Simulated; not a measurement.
Trial structure: C3H6Cl (intended: SMILES C[C](C)Cl), torsions set: C1-C2-C3-H8 = 0 deg, H5-C1-C2-C3 = 60 deg.

```xyz
10

C     -0.7409     0.3799    -1.0267
C      0.4437    -0.0643    -0.2525
C      0.4548    -0.1887     1.2262
Cl     1.6272    -0.9690    -1.1061
H     -1.0650     1.3911    -0.7403
H     -0.5045     0.3928    -2.0880
H     -1.5851    -0.2901    -0.8565
H     -0.5143     0.0885     1.6469
H      1.2009     0.4718     1.6865
H      0.6831    -1.2118     1.5106
```
Charge 0, spin multiplicity 2.

Method: PBE-D3(BJ)/def2-TZVP, unrestricted.

After 13 energy evaluations the energy has fallen by 1.88 kcal/mol and the intended bonds are there. The end point (Cs): minimum. The set torsions now read -39, 39°.

Final geometry:
```xyz
10

C     -0.7704     0.2929    -1.0310
C      0.4624     0.0021    -0.2558
C      0.4794    -0.1127     1.2246
Cl     1.7157    -0.8504    -1.1034
H     -1.3822     1.0389    -0.5018
H     -0.5368     0.6765    -2.0343
H     -1.4002    -0.6101    -1.1684
H     -0.1796     0.6477     1.6700
H      1.4930     0.0186     1.6293
H      0.1186    -1.1032     1.5709
```

At the end point <S²> = 0.75. Bonds are judged by distance (1.2 times the sum of covalent radii, 1.32 for bridging hydrogen, 1.5 where pieces are held stiffly; atoms across a flat four-ring of two O, N, S or halogen bridges, and doubly bridged s-block atoms, are not joined).
